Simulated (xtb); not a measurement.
Someone meant to run GFN2-xTB in xtb on HO, doublet, at a GFN2-xTB geometry.

Here is a job for xtb.
```
$ xtb mol.xyz --gfn 2 --chrg 0 --uhf 1 --json

# file mol.xyz
2

O    -0.00000000   -0.00000000
H     0.00000000    0.00000000    0.85628915
```

The log (banner, timings and long lists left out):

```
########################################################################
[ERROR] Program stopped due to fatal error
-2- reading geometry input 'mol.xyz' failed
-1- Error: Could not parse coordinates from xyz file
 --> mol.xyz:3:31
  |
3 | O    -0.00000000   -0.00000000
  |                               ^ expected real value
  |
########################################################################
```

Problem. Why isn't this the intended calculation, and what should change?

Solution. The z coordinate of atom 1 was lost. The program stops before any SCF cycle: `-1- Error: Could not parse coordinates from xyz file`. Mend: give three coordinates.
```diff
-O    -0.00000000   -0.00000000
+O     -0.00000000    -0.00000000    -0.10703614
```
The mended run converges to -4.42837 Eh.
